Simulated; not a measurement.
Reactions of BH$_{5}$N$_{2}$ (`NBN`).

Gas-phase electronic energies from the program, PBE0-D4/def2-TZVP geometries. CCSD(T)/CBS adds triple-zeta CCSD(T) − MP2 to the extrapolated MP2 energy (def2 sets, frozen cores). This one scheme is used for every species. No spin–orbit coupling; open shells (•) take unrestricted orbitals. For Ge, Se outer-core shells are correlated without core-valence functions, which leaves a few kJ/mol of doubt a bond. Scalar relativity is left out up to krypton. One conformer a species, not always the lowest.

```json
{"reaction": "`NBN` + `[SiH3][SeH]` → `NB[Se][SiH3]` + NH₃", "CCSD/CBS(def2) (kcal/mol)": "7.2", "MP2/CBS(def2) (kcal/mol)": "5.2"}
{"reaction": "`NBN` + HCl → `NBCl` + NH₃", "CCSD/CBS(def2) (kcal/mol)": "0.1", "MP2/CBS(def2) (kcal/mol)": "-0.9"}
{"reaction": "`NBN` + `N=CO` → `N=COBN` + NH₃", "CCSD/CBS(def2) (kcal/mol)": "-3.2", "MP2/CBS(def2) (kcal/mol)": "-3.2"}
{"reaction": "`NBN` + `[CH3]`• → `N[B]N`• + CH₄", "CCSD/CBS(def2) (kcal/mol)": "1.4", "MP2/CBS(def2) (kcal/mol)": "-0.9"}
{"reaction": "`NBN` + `[SH][GeH3]` → `NB[S][GeH3]` + NH₃", "CCSD/CBS(def2) (kcal/mol)": "5.6", "MP2/CBS(def2) (kcal/mol)": "3.7"}
{"reaction": "`NBN` + `[SiH3]`• → `N[B]N`• + SiH₄", "CCSD/CBS(def2) (kcal/mol)": "16.3", "MP2/CBS(def2) (kcal/mol)": "16.5"}
{"reaction": "`NBN` + `N=CO` → `NB/N=C/O` + NH₃", "CCSD/CBS(def2) (kcal/mol)": "5.5", "MP2/CBS(def2) (kcal/mol)": "4.7"}
```

Q: Give the CCSD(T)/CBS values in the same order. (An estimate is asked.)

A: The calculation gave: 6.1, -0.3, -3.6, 0.8, 4.6, 16.4, 5.0 kcal/mol.

Largest T1 diagnostic: 0.015, for `[SiH3]`•.

Wall-clock times of runs on species here (2 to 10 atoms): PBE0-D4/def2-TZVP relaxation (16 runs), 0.65 to 41 s each; PBE0-D4/def2-TZVP vibrational analysis (15 runs), 1.5 s to 3 min each. They ran on 2 to 4 threads of various AMD EPYC, Arm Neoverse and Intel Xeon processors (where recorded). Some hosts were shared with other jobs. The program was a development build.
